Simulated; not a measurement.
System: Ga₂ (charge 0, triplet). 
Structure (B3LYP-D3(BJ)/def2-TZVP minimum search):
```xyz
2

Ga     0.0000     0.0000    -1.3696
Ga     0.0000     0.0000     1.3696
```
Charge 0, spin multiplicity 3.

Basis-set convergence of Hartree-Fock and CCSD(T) correlation energies (hartree) with the program. Cores are frozen in MP2, double hybrids, RPA and coupled cluster. Open shells: UHF or UKS. Spin-orbit coupling is left out. Frozen are the shells of the preceding noble gas and the d and f shells that filled before the atom's block. Non-relativistic.

```
basis        functions        E(HF)  E(corr, CCSD(T))
-----------  ---------  -----------  ----------------
aug-cc-pVDZ         72  -3846.41230          -0.10552
aug-cc-pVTZ        118  -3846.55130          -0.11493
aug-cc-pVQZ        186  -3846.55559          -0.11921
```

Task: Extrapolate the correlation energy of the two largest sets (X = 3 and 4) as X^-3.

Result: E(corr) = (64·(-0.11921) - 27·(-0.11493))/37 = -0.1223 Eh, an estimate of the basis-set limit. The largest set recovers 97.4 % of it.
